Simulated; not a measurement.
Coupled-cluster diagnostics for Ag(CNMe)Cl (C2H3AgClN).

Geometry of the singlet (r2SCAN-D4/def2-SVP):

Cartesian coordinates in Å:
```
Ag 2.693 0.070 -0.692
C 0.769 0.019 -0.198
C -1.728 -0.045 0.444
Cl 4.897 0.130 -1.256
N -0.363 -0.007 0.095
H -2.316 0.528 -0.289
H -1.871 0.393 1.442
H -2.082 -1.087 0.454
```

In the def2 sets Ag takes a core potential; there is no spin–orbit coupling. Correlated methods freeze 8 core orbitals; core or outer-core shells of Ag are correlated, in sets that lack core-valence functions. Another isomer (singlet) lies 0.52 eV lower at PBE0-D4/def2-TZVP; other spin states weren't run for this one.

Estimate the CCSD(T) correlation energy, the shares of MP2 and (T), T1 and the reference's ⟨S²⟩ for: charge 0, singlet, own geometry in def2-SVP; and the rough time on 2 threads of Intel Xeon 6975P-C on a shared host.


```tsv
state	basis	correlation (eV)	MP2 share (%)	(T) share (%)	T1	⟨S²⟩ (pure)	wall time
charge 0, singlet, own geometry	def2-SVP	-26.087	95.3	3.3	0.017	0.00 (0.00)	10 s
```
Customary marks for T1 are 0.02 (closed shells), 0.045 (open shells) and about 0.05 (3d metals). T1 stays under 0.02 throughout.
